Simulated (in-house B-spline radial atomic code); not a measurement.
Whole-atom quantities along the 76-electron series, configuration [Xe] 4f14 5d8. Computed with a radial B-spline atomic code at the basis-set limit: non-relativistic Hartree-Fock, average of the configuration, point nuclei.

For ions that NIST doesn't list, the configuration is carried over from the isoelectronic series.

This level leaves out relativity, spin-orbit splitting included, which matters for heavy ions.

| ion | Z | E/Z² (Eh) | Σ<r²> (bohr²) | n(0)/Z³ (bohr⁻³) | Lamb diamagnetic shielding (ppm) | repulsion over attraction |
| --- | --- | --- | --- | --- | --- | --- |
| Mt33+ | 109 | -3.191 | 8.6217 | 0.72584 | 14174.8 | 0.12887 |
| Ds34+ | 110 | -3.1996 | 8.3596 | 0.72605 | 14328.6 | 0.12797 |
| Rg35+ | 111 | -3.2081 | 8.1098 | 0.72627 | 14482.3 | 0.12708 |
| Cn36+ | 112 | -3.2165 | 7.8716 | 0.72648 | 14636.1 | 0.1262 |
| Fl38+ | 114 | -3.2328 | 7.427 | 0.72689 | 14943.5 | 0.12446 |
| Mc39+ | 115 | -3.2408 | 7.2193 | 0.7271 | 15097.2 | 0.12361 |
| Lv40+ | 116 | -3.2487 | 7.0206 | 0.7273 | 15250.9 | 0.12276 |
| Ts41+ | 117 | -3.2565 | 6.8302 | 0.7275 | 15404.5 | 0.12193 |
| Og42+ | 118 | -3.2642 | 6.6479 | 0.72769 | 15558.2 | 0.1211 |

Question: With what power of Z does the column «Σ<r²> (bohr²)» change over this range?

Answer: A fit of the logarithm of its size against log Z from Z = 109 to 118 has slope -3.28. Unscreened non-relativistic hydrogenic orbitals would give -2.

Timing: 9 timed runs behind this took 0.07 to 0.12 s of wall time each (median 0.11 s), on one thread (processor not recorded).
